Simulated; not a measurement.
Reactions of CH6BN (`CBN`).

Calculated with an electronic-structure code (gas phase, PBE0-D4/def2-TZVP geometries, no zero-point term in ΔE). CBS: MP2 limit from def2 TZ/QZ plus the TZ coupled-cluster correction, frozen cores. This one scheme is used for every species. DFT in def2-TZVPP. For Ge, Se outer-core shells are correlated without core-valence functions, which leaves a few kJ/mol of doubt a bond. Scalar relativity is left out up to krypton. Each species was taken in one conformer, which may not be the lowest.

```
                                          reaction  B2PLYP (kJ/mol)  PBE-D4 (kJ/mol)  PBE0-D4 (kJ/mol)
             `CBN` + `N[SiH3]` → `CB[SiH2]N` + NH₃              172              158               160
     `CBN` + `C#CB[SiH2]C` → `C#CBBC` + `C[SiH2]N`               87               97                93
  `CBN` + `[CH3][GeH3]` → `C[BH][GeH2][CH3]` + NH₃              160              151               153
                           `CBN` + H₂ → `BN` + CH₄              -29              -20               -23
`CBN` + `[F][AlH][F]` → `BN` + `[CH3][Al]([F])[F]`               -6               -6                -5
  `CBN` + `FC(F)(F)[SeH]` → `C[Se]C(F)(F)F` + `BN`               36               38                40
```

Q: Give the CCSD(T)/CBS values in the same order. (Best estimate.)

A: The calculation gave: 163, 87, 150, -23, -6, 36 kJ/mol.

Largest T1 diagnostic: 0.014, for `C#CB[SiH2]C`.

Wall-clock times of runs on species here (2 to 13 atoms): PBE-D4/def2-TZVPP single point (16 runs), 0.1 to 8 s each; PBE0-D4/def2-TZVP vibrational analysis (14 runs), 0.15 s to 7.4 min each. They ran on 2 to 4 threads of various AMD EPYC, Arm Neoverse and Intel Xeon processors (where recorded). Some hosts were shared with other jobs. The program was a development build.
